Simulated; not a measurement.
```yaml
crystal:
  periodic: [false, false, false]
  atoms:
    - {symbol: F, position_ang: [4.835020, 0.418240, 1.319591]}
    - {symbol: C, position_ang: [3.772608, 0.234782, 0.557137]}
    - {symbol: C, position_ang: [3.217637, -1.045349, 0.470088]}
    - {symbol: C, position_ang: [2.096825, -1.246803, -0.334629]}
    - {symbol: C, position_ang: [1.574919, -0.144684, -1.017914]}
    - {symbol: I, position_ang: [-0.143227, -0.435186, -2.242576]}
    - {symbol: C, position_ang: [-1.690707, -0.206887, -0.797491]}
    - {symbol: C, position_ang: [-2.144962, 1.083687, -0.508328]}
    - {symbol: C, position_ang: [-3.153403, 1.222805, 0.444503]}
    - {symbol: C, position_ang: [-3.669194, 0.078836, 1.062349]}
    - {symbol: F, position_ang: [-4.625349, 0.217184, 1.962515]}
    - {symbol: C, position_ang: [-3.211037, -1.206527, 0.758004]}
    - {symbol: C, position_ang: [-2.200336, -1.359367, -0.190803]}
    - {symbol: C, position_ang: [2.122120, 1.139540, -0.943786]}
    - {symbol: C, position_ang: [3.244736, 1.326582, -0.137487]}
    - {symbol: H, position_ang: [3.670397, -1.869266, 1.027249]}
    - {symbol: H, position_ang: [1.656508, -2.243205, -0.417652]}
    - {symbol: H, position_ang: [-1.737541, 1.968307, -1.004369]}
    - {symbol: H, position_ang: [-3.548650, 2.206627, 0.710718]}
    - {symbol: H, position_ang: [-3.649916, -2.071237, 1.262923]}
    - {symbol: H, position_ang: [-1.835064, -2.358415, -0.441410]}
    - {symbol: H, position_ang: [1.701131, 1.983023, -1.496031]}
    - {symbol: H, position_ang: [3.717476, 2.307314, -0.042610]}
basis:
  gaussian: {orbitals: def2-TZVP}
total_charge: 1
magnetization: {spin_polarized: true, initial_magnetization: 2}
hamiltonian: {xc: pbe0, dispersion: d4}
scf: {omitted_lower_state_checks: [starts]}
output: {orbitals: {seedname: orbitals}}
```

```sh
$ dft run in.yaml --threads 4 --pin off --events-out ev --progress --plain --max-ram 6963MiB
```

Problem. Does this run fit into the memory that it is given?

Solution. No. It has 532 basis functions, and the program plans for 9 GiB where 7 GiB are given.

Run time: the PBE0-D4/def2-TZVP single point behind this (23 atoms in its input) lasted 15 s of wall time on 4 threads of Arm Neoverse V2. The host was shared with other jobs. The program was a development build.
